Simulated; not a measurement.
Cm II, 95 electrons, occupied as [Rn] 5f7 7s2.

All-electron calculation, Dirac Kohn-Sham, relativistic LDA (MacDonald-Vosko exchange, VWN5 correlation), spin-unpolarised, spherical densities, finite nucleus; open shells fill j = l - 1/2 first; Fermi nuclear charge, rms radius 5.8153 fm. Program: a radial shooting solver on a logarithmic mesh with Libxc functionals.

Energy parts (eV):
| part | energy |
|---|---|
| total | -850212.68 |
| kinetic | 1059627.96 |
| electron-nucleus | -2212955.17 |
| Hartree | 314606.22 |
| exchange-correlation | -11491.69 |

Orbitals (lengths in bohr, moments of r in powers of bohr; <r^-3> diverges for s and p1/2; r(max) is where P^2 peaks):
| orbital | occ. | eigenvalue (eV) | <r^2> | r(max) | <1/r> | <r^-3> | small-component weight |
|---|---|---|---|---|---|---|---|
| 1s1/2 | 2 | -127334.9 | 0.0002343 | 0.007561 | 131.6 | - | 1.39e-01 |
| 2s1/2 | 2 | -24204.27 | 0.003423 | 0.04571 | 33.60 | - | 3.32e-02 |
| 2p1/2 | 2 | -23410.28 | 0.002333 | 0.03221 | 33.59 | - | 3.34e-02 |
| 2p3/2 | 4 | -18749.43 | 0.003490 | 0.04163 | 23.86 | 40830 | 2.78e-02 |
| 3s1/2 | 2 | -6206.450 | 0.02214 | 0.1292 | 12.18 | - | 1.15e-02 |
| 3p1/2 | 2 | -5837.428 | 0.01977 | 0.1191 | 12.10 | - | 1.15e-02 |
| 3p3/2 | 4 | -4749.978 | 0.02581 | 0.1378 | 9.519 | 10320 | 9.79e-03 |
| 3d3/2 | 4 | -4163.132 | 0.01923 | 0.1054 | 9.431 | 1852 | 9.70e-03 |
| 3d5/2 | 6 | -3946.406 | 0.02083 | 0.1103 | 8.930 | 1391 | 9.30e-03 |
| 4s1/2 | 2 | -1627.740 | 0.1017 | 0.2866 | 5.236 | - | 4.24e-03 |
| 4p1/2 | 2 | -1457.701 | 0.1007 | 0.2819 | 5.131 | - | 4.15e-03 |
| 4p3/2 | 4 | -1167.602 | 0.1272 | 0.3176 | 4.239 | 2791 | 3.50e-03 |
| 4d3/2 | 4 | -896.1338 | 0.1249 | 0.3043 | 4.069 | 474.5 | 3.29e-03 |
| 4d5/2 | 6 | -843.2209 | 0.1331 | 0.3144 | 3.892 | 346.2 | 3.14e-03 |
| 4f5/2 | 6 | -483.8990 | 0.1233 | 0.2641 | 3.645 | 88.06 | 2.81e-03 |
| 4f7/2 | 8 | -469.5451 | 0.1272 | 0.2684 | 3.579 | 81.95 | 2.74e-03 |
| 5s1/2 | 2 | -376.7963 | 0.4239 | 0.5879 | 2.361 | - | 1.43e-03 |
| 5p1/2 | 2 | -308.1324 | 0.4551 | 0.6017 | 2.251 | - | 1.33e-03 |
| 5p3/2 | 4 | -235.3874 | 0.5760 | 0.6743 | 1.913 | 696.4 | 1.10e-03 |
| 5d3/2 | 4 | -134.2499 | 0.7100 | 0.7198 | 1.695 | 99.89 | 8.94e-04 |
| 5d5/2 | 6 | -123.3282 | 0.7608 | 0.7432 | 1.626 | 71.62 | 8.42e-04 |
| 6s1/2 | 2 | -63.0927 | 2.041 | 1.238 | 0.9931 | - | 3.50e-04 |
| 6p1/2 | 2 | -42.6970 | 2.539 | 1.343 | 0.8828 | - | 2.82e-04 |
| 6p3/2 | 4 | -30.8443 | 3.452 | 1.544 | 0.7383 | 107.1 | 2.07e-04 |
| 5f5/2 | 6 | -15.2498 | 1.786 | 0.9119 | 1.107 | 9.070 | 4.22e-04 |
| 5f7/2 | 1 | -13.8502 | 1.909 | 0.9303 | 1.075 | 8.172 | 4.01e-04 |
| 7s1/2 | 2 | -10.6987 | 13.45 | 3.075 | 0.3625 | - | 5.18e-05 |
| 6d3/2 | 0 | -9.3929 | 8.206 | 2.106 | 0.4812 | 7.117 | 8.59e-05 |
| 6d5/2 | 0 | -8.6447 | 9.135 | 2.218 | 0.4541 | 4.796 | 7.63e-05 |
| 7p1/2 | 0 | -6.9441 | 19.80 | 3.696 | 0.2966 | - | 3.48e-05 |
| 7p3/2 | 0 | -5.6922 | 25.72 | 4.265 | 0.2589 | 11.95 | 2.78e-05 |

The highest occupied level is 7s1/2 at -10.699 eV. The density falls to 0.001 e/bohr^3 at r = 4.80 bohr. For comparison, the ionisation energy in NIST's Atomic Spectra Database is 12.4 eV (semi-empirical). In exact Kohn-Sham theory the highest level is minus the ionisation energy, but local and semilocal functionals leave it too shallow, through self-interaction and a potential that decays too fast; potentials with the right tail come closer.

Beside tabulated values, note that spin-unpolarised runs miss the spin-polarisation part of the exchange energy of open shells.

Run time: the run behind this took 0.24 s on one thread (processor not recorded).
